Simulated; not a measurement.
Harmonic frequencies (cm⁻¹) at PBE0-D4/def2-TZVP from the program: 20, 33, 59, 69, 78, 92, 122, 147, 231, 234, 364, 436, 551, 700, 725, 728, 955, 957, 989, 1004, 1108, 1173, 1187, 1476, 1492, 1495, 2185, 2191, 2215, 2705, 2996, 3053, 3082.

Each molecule was computed in one conformer, which needn't be the lowest.

Which molecule is it?
A. `[SiH3][N]([SiH3])[InH2]`
B. `[NH2][In]([NH2])[SH]`
C. `C[O][In]([SH])[O][SiH3]`
D. `[CH3][InH][O][SiH3]`

C.

Wall-clock times of runs on species here: PBE0-D4/def2-TZVP vibrational analysis (4 runs), 71 s to 3.5 min each. They ran on 2 to 4 threads of AMD EPYC 7R13 or Arm Neoverse V1 (where recorded), plus one NVIDIA H100 GPU for 2 of the runs. Some shared hosts and GPUs; development build.
